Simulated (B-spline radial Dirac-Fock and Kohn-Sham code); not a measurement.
Bk⁴⁺: scattering cross sections and density moments

System: Bk⁴⁺, [Rn] 5f7, inside a Watson sphere of charge -4 and radius 2.4 Å (a model of the Madelung potential; inside it an electron's potential energy is raised by 24.0 eV).

Input file task.json (cfg lists n, l and occupation; rrms is the nuclear radius in fm):

```json
{"items": [{
  "Z": 97,
  "q": 4,
  "cfg": [[1, 0, 2], [2, 0, 2], [2, 1, 6], [3, 0, 2], [3, 1, 6], [3, 2, 10], [4, 0, 2], [4, 1, 6], [4, 2, 10], [4, 3, 14], [5, 0, 2], [5, 1, 6], [5, 2, 10], [5, 3, 7], [6, 0, 2], [6, 1, 6]],
  "A": 247,
  "rrms": 5.8153,
  "watson": [-4, 2.4],
  "do": ["scatter"],
  "s": [0.0, 0.05, 0.1, 0.15, 0.2, 0.25, 0.3, 0.35, 0.4, 0.45, 0.5, 0.6, 0.7, 0.8, 0.9, 1.0, 1.1, 1.2, 1.4, 1.6, 1.8, 2.0, 2.5, 3.0, 3.5, 4.0, 5.0, 6.0],
  "pz": [0, 0.1, 0.2, 0.3, 0.4, 0.5, 0.6, 0.8, 1.0, 1.2, 1.4, 1.6, 1.8, 2.0, 2.5, 3.0, 4.0, 5.0, 7.0, 10.0, 15.0, 20.0, 30.0, 40.0, 60.0, 100.0],
  "hv_scatter": [1000, 2000, 5000, 10000, 17479.3, 20000, 500000, 1000000]
}]}
```

Launch: `python xray_run.py task.json out`

Method: Dirac-Fock orbitals of the configuration average with a finite nucleus. Computed with a radial atomic solver.

```
Sum of ⟨r⟩                          : 46.03 bohr
Sum of ⟨r²⟩                         : 45.73 bohr²
Sum of ⟨1/r⟩                        : 866.00 per bohr
Langevin diamagnetic susceptibility : -36.2 × 10⁻⁶ cm³/mol
Lamb shielding (α²/3)Σ⟨1/r⟩         : 15370 ppm
```

Coherent scattering is the Thomson cross section weighted by f₀², without anomalous dispersion; incoherent scattering is Klein-Nishina weighted by S. The Lamb formula is the non-relativistic shielding expression. Electron correlation is left out.

```
hν (keV)  coherent (b)  incoherent (b)  incoherent per electron (b)
       1          5622          0.7238                      0.00778
       2          5276           2.436                       0.0262
       5          3901           8.146                       0.0876
      10          2428           15.48                        0.166
 17.4793          1409           22.97                        0.247
      20          1206           24.79                        0.267
     500         6.504           26.03                        0.280
    1000         1.731           19.38                        0.208
```

Incoherent scattering overtakes coherent scattering between 20 and 500 keV.
